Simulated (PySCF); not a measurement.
**Spinor energies of Fm⁸⁶⁺ (fermium, charge +86)**

Start: [Ne] 3s2 3p2; 3p1/2 filled at m_j = -1/2, +1/2. Calculated with PySCF 2.14 in an uncontracted even-tempered set (17 s from 38 bohr⁻², ratio 2.4; 15 p from 50 bohr⁻², ratio 2.4; 4 d from 160 bohr⁻², ratio 2.6; 4 f from 240 bohr⁻², ratio 2.6): generalised Hartree-Fock with the X2C-1e Hamiltonian and a Gaussian nucleus; one run each with spin-orbit coupling (SO) switched off, then screened by Boettger's factors.

```json
{"spinor shell": "1s1/2", "electrons": "2", "ε, spin-free (eV)": "-151725.5", "ε, screened SO (eV)": "-151549.3", "weight of nominal j (screened SO)": "1.000", "rms radius, screened SO (bohr)": "0.0133"}
{"spinor shell": "2s1/2", "electrons": "2", "ε, spin-free (eV)": "-36207.8", "ε, screened SO (eV)": "-36140.0", "weight of nominal j (screened SO)": "1.000", "rms radius, screened SO (bohr)": "0.0537"}
{"spinor shell": "2p1/2", "electrons": "2", "ε, spin-free (eV)": "-30843.7", "ε, screened SO (eV)": "-35316.5", "weight of nominal j (screened SO)": "1.000", "rms radius, screened SO (bohr)": "0.0445"}
{"spinor shell": "2p3/2", "electrons": "4", "ε, spin-free (eV)": "-30843.7", "ε, screened SO (eV)": "-29326.3", "weight of nominal j (screened SO)": "1.000", "rms radius, screened SO (bohr)": "0.0548"}
{"spinor shell": "3s1/2", "electrons": "2", "ε, spin-free (eV)": "-14512.1", "ε, screened SO (eV)": "-14487.9", "weight of nominal j (screened SO)": "1.000", "rms radius, screened SO (bohr)": "0.131"}
{"spinor shell": "3p1/2", "electrons": "2", "ε, spin-free (eV)": "-13023.0", "ε, screened SO (eV)": "-14206.1", "weight of nominal j (screened SO)": "1.000", "rms radius, screened SO (bohr)": "0.123"}
```

| quantity | spin-free | screened SO |
| --- | --- | --- |
| E (hartree) | -24089.70916 | -24296.70960 |
| M_J | 0 | 0 |
| ⟨J²⟩ | 2.000 | 0.000 |
| ⟨L²⟩ | 2.000 | 1.401 |
| ⟨S²⟩ | 2.000 | 1.401 |

Breit and QED terms are absent; they matter most for the inner s and p1/2 levels.

Densities and radii are taken from the X2C orbitals without a picture-change correction, which distorts them close to the nucleus.

Without spin-orbit coupling the j labels of p, d and f shells carry no meaning; the spin-free column gives the mean over the occupied spinors of each nl shell.

Cost: of two timed runs behind this, the shorter needed 6.2 s of wall time and the longer 10 s, on one thread of Arm Neoverse N1. The hosts were shared, so the times are rough. Work shared with other runs, such as the integrals, isn't counted.
